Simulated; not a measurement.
Values are calculated unless marked as measured or tabulated.
Ga4+, 27 electrons, occupied as [Ar] 3d9. Level of theory: Dirac Kohn-Sham, PBE, spin-unpolarised, spherical densities, point nucleus; open shells are shared between the two j in proportion to 2j + 1 (a radial shooting solver on a logarithmic mesh with Libxc functionals).

Unscreened Slater integrals over Kohn-Sham orbitals (hartree). Large and small components are both included.

\begin{tabular}{lr}
integral & value \\ \hline
F0(3d5/2,3d5/2) & 1.2356 \\
F2(3d5/2,3d5/2) & 0.58045 \\
F4(3d5/2,3d5/2) & 0.36284 \\
F0(3d5/2,3d3/2) & 1.2391 \\
F2(3d5/2,3d3/2) & 0.58199 \\
G2(3d5/2,3d3/2) & 0.58119 \\
G4(3d5/2,3d3/2) & 0.36331 \\
F0(3d5/2,3p3/2) & 1.2814 \\
F2(3d5/2,3p3/2) & 0.61056 \\
G1(3d5/2,3p3/2) & 0.74823 \\
G3(3d5/2,3p3/2) & 0.45830 \\
F0(3d5/2,3p1/2) & 1.2909 \\
G3(3d5/2,3p1/2) & 0.46202 \\
F0(3d3/2,3d3/2) & 1.2426 \\
F2(3d3/2,3d3/2) & 0.58355 \\
F0(3d3/2,3p3/2) & 1.2851 \\
F2(3d3/2,3p3/2) & 0.61202 \\
G1(3d3/2,3p3/2) & 0.74920 \\
G3(3d3/2,3p3/2) & 0.45899 \\
F0(3d3/2,3p1/2) & 1.2946 \\
G1(3d3/2,3p1/2) & 0.75740 \\
F0(3p3/2,3p3/2) & 1.3412 \\
F2(3p3/2,3p3/2) & 0.67101 \\
F0(3p3/2,3p1/2) & 1.3513 \\
G2(3p3/2,3p1/2) & 0.67504 \\
F0(3p1/2,3p1/2) & 1.3616 \\
\end{tabular}

Cost: the run behind this took 0.1 s on one thread (processor not recorded).
